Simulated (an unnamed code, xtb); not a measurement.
## C4H11GeP: 4 structures ranked

4 gas-phase structures of C4H11GeP, from a drawn sample of its isomers (lower ones may exist). Each was relaxed with GFN2-xTB; where two conformers were screened, the lower at r2SCAN-D4/def2-SVP//GFN2-xTB is listed:

A. `[PH2][GeH2][CH]1CCC1`, a singlet
B. `[PH2][GeH]1[CH2]CC[CH2]1`, a singlet
C. `C=C[P]([GeH3])CC`, a singlet
D. `C=CC[CH2][GeH2][PH2]`, a singlet

Problem. Make a reasoned guess at their ranking by r2SCAN-D4/def2-SVP//GFN2-xTB single-point energy.

Solution. Calculated order at r2SCAN-D4/def2-SVP//GFN2-xTB: B (0.0), D (25.2), C (26.1), A (27.3) kcal/mol. Less than 1 kcal/mol parts D and C, so the order within that pair means little.

Energies above the lowest of each column, in kcal/mol; the last columns are at r2SCAN-D4/def2-SVP geometries and were run for some of them only (a dash: not run or not comparable):

```csv
structure,GFN2-xTB,HF/STO-3G,r2SCAN-D4/def2-SVP//GFN2-xTB,r2SCAN-D4/def2-SVP,CCSD(T)/def2-SVP + ΔMP2/def2-TZVPP
B,0.0,0.0,0.0,0.0,0.0
D,22.1,48.9,25.2,24.4,22.4
C,22.5,45.2,26.1,25.1,23.8
A,9.7,29.5,27.3,–,–
```

Every level run on B puts it lowest or level with the lowest. Flexible structures stand in one conformer each, not always the lowest. Frequencies (GFN2-xTB) were run for B, C, D alone. ΔMP2 is the change of the MP2 energy from the smaller to the larger basis.

Over these structures GFN2-xTB departs from r2SCAN-D4/def2-SVP//GFN2-xTB by 5.8 kcal/mol on average once a common shift is removed. The r2SCAN-D4/def2-SVP//GFN2-xTB energy: about 1.2 s on a shared host (unnamed code, xtb 6.7.1).

Hardware for the timed runs behind this: 4 threads of Intel Xeon 6975P-C (Granite Rapids). The machines were shared with other jobs. The unnamed code was a development build.
